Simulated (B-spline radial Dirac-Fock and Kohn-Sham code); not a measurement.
Radiative decay of the L1 hole in Bk

System: neutral berkelium, configuration 1s2 2s2 2p6 3s2 3p6 3d10 4s2 4p6 4d10 4f14 5s2 5p6 5d10 5f7 6s2 6p6 6d2 7s2 (not the ground configuration).

Input file task.json (cfg lists n, l and occupation; rrms is the nuclear radius in fm):

```json
{"items": [{
  "Z": 97,
  "q": 0,
  "cfg": [[1, 0, 2], [2, 0, 2], [2, 1, 6], [3, 0, 2], [3, 1, 6], [3, 2, 10], [4, 0, 2], [4, 1, 6], [4, 2, 10], [4, 3, 14], [5, 0, 2], [5, 1, 6], [5, 2, 10], [5, 3, 7], [6, 0, 2], [6, 1, 6], [6, 2, 2], [7, 0, 2]],
  "A": 247,
  "rrms": 5.8153,
  "do": ["binding", "quiet", "decay"],
  "holes": ["K", "L1", "L2", "L3", "M1", "M2", "M3", "M4", "M5", "N1", "N2", "N3", "N4", "N5", "N6", "N7"]
}]}
```

Launch: `python xray_run.py task.json out`

Method: one-electron (LDA, Dirac) transition rates at Dirac-Fock energies. Computed with a radial B-spline solver.

| line | multipole | energy (eV) | width (meV) | share (%) |
| --- | --- | --- | --- | --- |
| L1-L3 | E1 | 5832.0 | 238 | 7.37 |
| Lβ4 (L1-M2) | E1 | 19118.1 | 1150 | 35.7 |
| Lβ3 (L1-M3) | E1 | 20280.6 | 872 | 27.0 |
| L1-M4 | E2 | 20910.6 | 59.8 | 1.85 |
| L1-M5 | E2 | 21136.2 | 88.7 | 2.75 |
| Lγ2 (L1-N2) | E1 | 23697.4 | 316 | 9.79 |
| Lγ3 (L1-N3) | E1 | 24011.3 | 282 | 8.74 |
| L1-N4 | E2 | 24306.2 | 10.5 | 0.324 |
| L1-N5 | E2 | 24362.9 | 16.9 | 0.522 |
| L1-O2 | E1 | 24938.4 | 82.1 | 2.54 |
| Lγ4 (L1-O3) | E1 | 25016.3 | 74.9 | 2.32 |
| L1-O4 | E2 | 25132.5 | 2.08 | 0.0643 |
| L1-O5 | E2 | 25144.3 | 3.40 | 0.105 |
| L1-P2 | E1 | 25238.0 | 15.2 | 0.472 |
| L1-P3 | E1 | 25251.8 | 12.7 | 0.393 |

The listed lines hold 100.0 % of the radiative rate. The radiative width is 3.23 eV in the length form and 3.26 eV in the velocity form; the two differ because the transition energies are not eigenvalue differences of the potential that gave the orbitals.
